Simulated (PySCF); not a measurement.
Working out the ionisation energy of Po⁺

Po⁺ [Xe] 4f14 5d10 6s2 6p3 (4S) → Po²⁺ [Xe] 4f14 5d10 6s2 6p2 (3P). Computed with PySCF 2.14 in def2-TZVPPD with the def2 core potential (60 electrons), with scalar relativity through the core potential. Frozen: 5s2 5p6 5d10. Energies in hartree (1 hartree = 27.21139 eV):

```tsv
part	Po⁺ (lower)	Po²⁺ (upper)
UHF	-236.459121	-235.816921
CCSD correlation	-0.062210	-0.048971
(T)	-0.001500	-0.000806
```

Q: What does Hartree-Fock give?

A: (-235.816921) − (-236.459121) = 0.642200 hartree = 17.475 eV.

Q: What do CCSD and CCSD(T) give?

A: The CCSD correlation energies differ by 0.013239 hartree = 0.360 eV and the triples by 0.000694 hartree = 0.019 eV, so CCSD gives 17.835 eV and CCSD(T) 17.854 eV.

Reference: 19.3 ± 1.7 eV (semi-empirical (NIST evaluation); NIST Atomic Spectra Database, ionization energies), between the lowest levels; spin-orbit coupling is absent from the calculation.

What remains against the reference includes basis incompleteness, the frozen core and higher excitations.
